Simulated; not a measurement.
Name a neutral molecule of Al, C, F, S, Si and H with HOMO–LUMO gap (B3LYP/def2-TZVPP) between 6.55 and 6.85 eV and LUMO energy (PBE0/def2-TZVPP) between -0.70 and -0.40 eV (PBE0-D4/def2-TZVP geometry).

`[F][AlH][CH2][SiH2]S` (6.80 eV, -0.49 eV); `[CH3][Al]([F])[S][SiH3]` (6.71 eV, -0.64 eV). Other molecules can fit too; these were computed, each in one conformer that needn't be the lowest.

B3LYP here is the variant with VWN-RPA as its local correlation; programs differ in this.

Wall times of runs on species here: PBE0-D4/def2-TZVP relaxation (2 runs), 25 to 37 s each. They ran on 4 threads of Arm Neoverse V2 or Intel Xeon Platinum 8488C. Shared hosts; development build.
